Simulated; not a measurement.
C₆H₁₀CoO₆ (relaxed from a model of cis-Co(H2O)2(malonaldehydate)2, whose bonding it doesn't keep). Charge 0, multiplicity 4. Geometry PBE-D4/def2-SVP; atoms count from 1.

```xyz
23

C    -1.3937    0.3142    2.1637
C    -2.3141    1.2548    1.6927
C    -2.1284    1.9994    0.4948
C     1.5426   -2.1556   -1.2454
C     0.5187   -2.4323   -2.1681
C    -0.6325   -1.6338   -2.3610
Co    0.1635    0.2329   -0.3444
O     2.4402    0.4838    1.5647
O     1.5211    1.8004   -0.5077
O    -0.3319   -0.1038    1.5707
O    -1.1912    1.8727   -0.3373
O     1.5946   -1.1595   -0.4416
O    -0.9529   -0.5558   -1.7613
H     2.5452   -0.3030    0.9755
H     1.5783    0.2727    1.9948
H     2.0260    1.5335    0.3340
H     0.9971    2.5950   -0.2834
H    -1.5815   -0.1231    3.1743
H    -3.1836    1.4908    2.3225
H    -2.8834    2.8037    0.2906
H     2.4008   -2.8675   -1.2021
H     0.6216   -3.3333   -2.7899
H    -1.3566   -1.9863   -3.1361
```

Single mean-field runs in def2-TZVP are fitted with def2-universal-jkfit. In the quartet geometry the species has come apart into loosely held pieces.

Problem. Estimate the Mulliken populations from the PBE0/def2-TZVP orbitals of the program.

Solution. 
```tsv
atom	charge (e)	spin (α − β)	d electrons
C1	0.18	0.00	–
C2	-0.26	0.00	–
C3	0.18	0.00	–
C4	0.21	-0.01	–
C5	-0.29	0.01	–
C6	0.19	-0.01	–
Co7	0.66	2.78	7.39
O8	-0.64	0.00	–
O9	-0.58	0.03	–
O10	-0.50	0.04	–
O11	-0.41	0.04	–
O12	-0.48	0.04	–
O13	-0.41	0.04	–
H14	0.37	0.00	–
H15	0.35	0.00	–
H16	0.38	0.00	–
H17	0.36	0.00	–
H18	0.11	0.01	–
H19	0.13	0.00	–
H20	0.10	0.01	–
H21	0.11	0.01	–
H22	0.13	0.00	–
H23	0.11	0.01	–
```
Mulliken values depend strongly on the basis.

Problem. Where does the spin sit?

Solution. Summed by element: C -0.01, Co 2.78, O 0.20, H 0.03, of 3 unpaired in all. Largest on single atoms: Co7 2.78, O13 0.04, O12 0.04.

Problem. And the Mayer bond orders between heavy atoms (over 0.3)?

Solution. Co7–O9 0.39 (2.08 Å); Co7–O10 0.44 (2.01 Å); Co7–O11 0.35 (2.13 Å); Co7–O12 0.41 (2.00 Å); Co7–O13 0.49 (1.97 Å); C1–C2 1.45 (1.40 Å); C1–O10 1.42 (1.29 Å); C2–C3 1.28 (1.42 Å); C3–O11 1.63 (1.26 Å); C4–C5 1.41 (1.41 Å); C4–O12 1.46 (1.28 Å); C5–C6 1.34 (1.41 Å); C6–O13 1.55 (1.27 Å).
